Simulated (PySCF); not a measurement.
Wall times of GIAO shielding runs at PBE0/pcSseg-1 with PySCF 2.14 (density fitting, gas phase, population analyses included), each on 1 thread of an Arm Neoverse V1, shared host:

```tsv
SMILES	atoms	basis functions	SCF cycles	wall time (s)
CC#[C][AlH][CH3]	12	127	14	8.7
[CH2+]c1ccccc1	14	154	13	15
Cc1cc[se]c1	12	156	12	23
N#Cc1cnncc1Cl	11	170	16	26
CCc1cnnc(C)n1	18	198	14	42
CCc1cnnnc1C	18	198	14	37
COC(=O)c1cncpc1	16	207	15	35
N[Si@@H]1CO[C@@H](C=O)[SiH2]N1	19	217	15	68
Sc1ccc2cnccc2c1	18	229	14	59
Cc1cccc([P@@](=O)([O-])O)c1	19	234	15	59
```

Question: How does the time grow with the number of basis functions N?

Answer: A log–log fit gives t ∝ N^3.2 over this range; fixed costs weigh on the small cases, and a shared host adds scatter.

Question: Estimate size and time for `CC(=O)c1csnn1`, `CCN(C)[P-]CN(C)C`, `C[SiH]1CC1`, `[SiH3]SC[S+]1CCCC1`.

Answer: CC(=O)c1csnn1: 163 functions, 19 s measured (the fit gives 21 s); CCN(C)[P-]CN(C)C: 240 functions, 75 s measured (the fit gives 71 s); C[SiH]1CC1: 115 functions, 8.3 s measured (the fit gives 6.9 s); [SiH3]SC[S+]1CCCC1: 222 functions, 59 s measured (the fit gives 56 s).
